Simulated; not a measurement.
Reactions of `F[SiH2][CH2][GeH3]`.

Computed with an electronic-structure code on PBE0-D4/def2-TZVP structures; ΔE is electronic, products minus reactants. CCSD(T)/CBS is the MP2 limit (def2-TZVPP, def2-QZVPP) plus CCSD(T) − MP2 in def2-TZVPP, frozen cores. This one scheme is used for every species. Functionals use def2-TZVPP. B3LYP here is the variant with VWN-RPA as its local correlation; programs differ in this. For Ge outer-core shells are correlated without core-valence functions, which leaves a few kJ/mol of doubt a bond. Scalar relativity is left out up to krypton. Each species was taken in one conformer, which may not be the lowest.

```csv
reaction,B3LYP-D4 (kJ/mol),CCSD(T)/CBS(def2) (kJ/mol)
`F[SiH2][CH2][GeH3]` + `BCC#CF` → `BC[SiH2]F` + `FC#C[CH2][GeH3]`,-12,-9
`F[SiH2][CH2][GeH3]` + `OCO` → `OCO[SiH2]F` + `[CH3][GeH3]`,-99,-94
`F[SiH2][CH2][GeH3]` + `[SiH3][GeH3]` → `[GeH3][SiH2][GeH3]` + `C[SiH2]F`,-36,-30
`F[SiH2][CH2][GeH3]` + `OB(O)O` → `OB(O)[O][GeH3]` + `C[SiH2]F`,-42,-34
`F[SiH2][CH2][GeH3]` + `FC1C=N1` → `[GeH3][CH]1C=N1` + `FC[SiH2]F`,75,80
`F[SiH2][CH2][GeH3]` + `BOC(F)Cl` → `F[SiH2]C(F)Cl` + `BO[CH2][GeH3]`,78,87
`F[SiH2][CH2][GeH3]` + `[CH3][Al]([F])[CH2]O` → `[CH3][Al]([F])[SiH2]F` + `OC[CH2][GeH3]`,31,31
`F[SiH2][CH2][GeH3]` + `NBO` → `NBOC[SiH2]F` + GeH₄,98,112
`F[SiH2][CH2][GeH3]` + `BNCS` → `SC[NH][GeH3]` + `BC[SiH2]F`,123,124
`F[SiH2][CH2][GeH3]` + `O[SiH](O)O[SiH2]F` → `F[SiH2][O][GeH3]` + `O[SiH](O)C[SiH2]F`,64,71
```

Largest T1 diagnostic: 0.013, for `BO[CH2][GeH3]`.

Wall-clock times of runs on species here (5 to 13 atoms): PBE0-D4/def2-TZVPP single point (29 runs), 0.7 to 16 s each on 2 to 4 threads, plus one NVIDIA H100 GPU for 2 of the runs; PBE0-D4/def2-TZVP vibrational analysis (18 runs), 17 s to 3 min each on 2 to 4 threads. They ran on various AMD EPYC, Arm Neoverse and Intel Xeon processors (where recorded). Some hosts and some GPUs were shared with other jobs. The program was a development build.
